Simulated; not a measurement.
Task: Species: Th. Configuration: [Hg] 6p4 6d4 7s2 (not the ground configuration). All-electron calculation, scalar-relativistic Kohn-Sham, exchange-only LDA, spin-polarised, spherical densities, finite nucleus; open shells are filled with parallel spins first (spin-orbit coupling, left out, can overturn this in heavy ions); Fermi nuclear charge, rms radius 5.7848 fm. Program: a radial shooting solver on a logarithmic mesh with Libxc functionals. Some entries of the table are withheld. Estimate them.

orbital,occ.,eigenvalue (hartree),<r^2> (bohr^2)
1s up,1,-4036.191,0.0002789
1s down,1,-4036.188,0.0002789
2s up,1,-748.6769,0.004179
2s down,1,-748.6726,0.004179
2p up,3,-627.2896,0.003691
2p down,3,-627.2849,0.003691
3s up,1,-187.7242,0.02677
3s down,1,-187.7207,0.02677
3p up,3,-153.8138,0.02845
3p down,3,-153.8100,0.02845
3d up,5,-123.2276,0.02365
3d down,5,-123.2234,0.02365
4s up,1,-47.24762,0.1244
4s down,1,-47.24182,0.1244
4p up,3,-36.15159,0.1445
4p down,3,-36.14549,0.1445
4d up,5,-24.60344,0.1583
4d down,5,-24.59663,0.1583
4f up,7,-12.23056,0.1611
4f down,7,-12.22343,0.1610
5s up,1,-10.51905,0.5434
5s down,1,-10.50215,0.5431
5p up,3,-7.12386,0.6913
5p down,3,-7.10549,0.6898
5d up,5,-3.46530,0.9810
5d down,5,-3.43833,0.9702
6s up,1,-1.81459,2.590
6s down,1,-1.71113,2.519
6p up,3,-0.97050,3.810
6p down,1,-0.83637,3.744
7s up,1,-0.18250,15.92
6d up,4,-0.17153,(1)
7s down,1,-0.10755,21.71
6d down,0,-0.04895,(2)
7p up,0,-0.04017,35.12
7p down,0,-0.01724,62.53

Result: 
(1) 6d up <r^2> (bohr^2): 9.046
(2) 6d down <r^2> (bohr^2): 14.17

Run time: the calculation behind this took 0.3 s of wall time on one thread (processor not recorded).
